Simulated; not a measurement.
## Strength of the C–C bond: C3H3F3O → C2H3O + CF3

Species: C3H3F3O (3,3,3-trifluoropropanal) `O=CCC(F)(F)F`, singlet; C2H3O `C=C[O]`, doublet; CF3 `F[C](F)F`, doublet. 

Shapes, held fixed at every level: PBE0-D4/def2-TZVP. Flexible molecules stand in one conformer, not always the lowest. Programs: an electronic-structure code. The zero-point and thermal change to 298 K, harmonic and unscaled (PBE0-D4/def2-TZVP), is -15.2 kJ/mol.

Problem. Estimate ΔH(298 K) of this reaction.

Solution. B2PLYP/def2-TZVPP gives ΔH(298 K) = +358.5 kJ/mol; the levels span +244.3 to +377.9. The median of the levels is +355.1. Hartree–Fock misses the correlation of the pair that is broken and comes out low. No measured value is set beside it here. Spin contamination: C2H3O (⟨S²⟩ up to 0.92). Open shells run unrestricted unless RO is named. Core time is wall time times threads, on shared x86 and Arm servers, and rough.

```json
{"level": "HF/def2-TZVPP", "kind": "Hartree–Fock", "ΔH(298 K) (kJ/mol)": "+244.3", "core time (sum over the molecules)": "–"}
{"level": "PBE-D4/def2-TZVPP", "kind": "GGA", "ΔH(298 K) (kJ/mol)": "+355.1", "core time (sum over the molecules)": "17 s"}
{"level": "r2SCAN-D4/def2-TZVPP", "kind": "meta-GGA", "ΔH(298 K) (kJ/mol)": "+340.7", "core time (sum over the molecules)": "34 s"}
{"level": "B3LYP-D4/def2-TZVPP", "kind": "global hybrid", "ΔH(298 K) (kJ/mol)": "+346.7", "core time (sum over the molecules)": "26 s"}
{"level": "PBE0-D4/def2-TZVPP", "kind": "global hybrid", "ΔH(298 K) (kJ/mol)": "+359.5", "core time (sum over the molecules)": "18 s"}
{"level": "wB97X-V/def2-TZVPP", "kind": "range-separated hybrid", "ΔH(298 K) (kJ/mol)": "+377.9", "core time (sum over the molecules)": "48 s"}
{"level": "B2PLYP/def2-TZVPP", "kind": "double hybrid", "ΔH(298 K) (kJ/mol)": "+358.5", "core time (sum over the molecules)": "35 s"}
```

Cost: 24 timed runs behind this (inputs of 4 to 10 atoms) took 1.6 s to 5.2 min of wall time each (median 4.2 s), on 2 to 4 threads of Arm Neoverse V2 (where recorded). For example: PBE-D4/def2-TZVPP single point (3 runs), 1.6 to 2.8 s each; B3LYP-D4/def2-TZVPP single point (3 runs), 1.9 to 4.1 s each; r2SCAN-D4/def2-TZVPP single point (3 runs), 3.4 to 5.5 s each; PBE0-D4/def2-TZVP vibrational analysis (3 runs), 20 s to 2.5 min each. The times give a sense of scale, and aren't a controlled comparison. Some hosts were shared, and the program was a development build.
